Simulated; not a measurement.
Results of a calculation; reference values are marked as such.
Problem. All-electron atom: Lr XLVI in [Kr] 4d10 4f12. Code: a radial shooting solver on a logarithmic mesh with Libxc functionals. Model: Dirac Kohn-Sham, exchange-only B88, spin-unpolarised, spherical densities, finite nucleus; open shells are shared between the two j in proportion to 2j + 1; Fermi nuclear charge, rms radius 5.95 fm (estimated from 0.836 A^(1/3) + 0.57 fm).

Spin-orbit splittings of the eigenvalues, e(l+1/2) - e(l-1/2), with zeta = 2 splitting/(2l+1) and mean radii in bohr:

shell  occ.  splitting (eV)  zeta (eV)  <r> j=l-1/2  <r> j=l+1/2
2p        6            6839       4560      0.03731      0.04915
3p        6            1632       1088       0.1146       0.1355
3d       10               ?          ?       0.1159       0.1219
4p        6           472.4      314.9       0.2565       0.2928
4d       10           85.13      34.05       0.2833       0.2931
4f       12           25.34      7.241       0.2695       0.2739
5p        0           173.8      115.8       0.4829       0.5326
5d        0           32.31      12.92       0.5390       0.5515
5f        0           9.623      2.750       0.5537       0.5588

Estimate the 3d splitting.

Solution. 307.1 eV (zeta = 122.8 eV).

Time and hardware: the calculation behind this took 0.17 s (wall time) on one thread (processor not recorded).
